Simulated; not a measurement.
Polarisabilities and homonuclear dispersion coefficients (atomic units). Code: a radial shooting solver on a logarithmic mesh with Libxc functionals. Model: non-relativistic Kohn-Sham, LB94 model potential, spin-polarised, spherical densities, point nucleus; open shells are filled with parallel spins first (spin-orbit coupling, left out, can overturn this in heavy ions). Response by self-consistent Sternheimer equations with the Hartree and adiabatic LDA kernel. For heavy and open-shell atoms this level of theory can miss by tens of per cent. "Uncoupled" leaves out the induced potential. Quadrupole and octupole values are given only where no p, d or f shell is open. The Sternheimer factor gamma scales a distant field gradient at the nucleus by 1 - gamma.

species,configuration,alpha1 (bohr^3),"alpha1, uncoupled",alpha2 (bohr^5),alpha3 (bohr^7),C6,C8,Sternheimer gamma,recommended alpha1
Bi,[Hg] 6p3,51.53,81.84,-,-,625.0,-,-,48 +/- 4
Ag,[Kr] 4d10 5s1,38.76,61.40,295.0,4616,279.6,11810,-26.4,55 +/- 8
Pu+,[Rn] 5f6 7s1,93.26,133.9,-,-,-,-,-,-
Ta3+,[Xe] 4f14 5d2,6.344,9.434,-,-,32.23,-,-,-
Be,[He] 2s2,42.88,81.61,342.7,5040,250.3,12430,0.846,37.74 +/- 0.03
Es+,[Rn] 5f11 7s1,84.13,116.5,-,-,762.7,-,-,-
Pa+,[Rn] 5f2 7s2,115.0,226.8,-,-,1613,-,-,-
Pt,[Xe] 4f14 5d9 6s1,42.87,73.32,-,-,368.7,-,-,48 +/- 4

Recommended values: Schwerdtfeger and Nagle, table of static dipole polarisabilities (2023 update), measured or computed.

Beside tabulated values, note that relativity, absent from the non-relativistic runs, is large for the heavy elements.

Cost: 8 timed runs behind this took 0.33 to 4.7 s of wall time each (median 3.9 s), on one thread (processor not recorded).
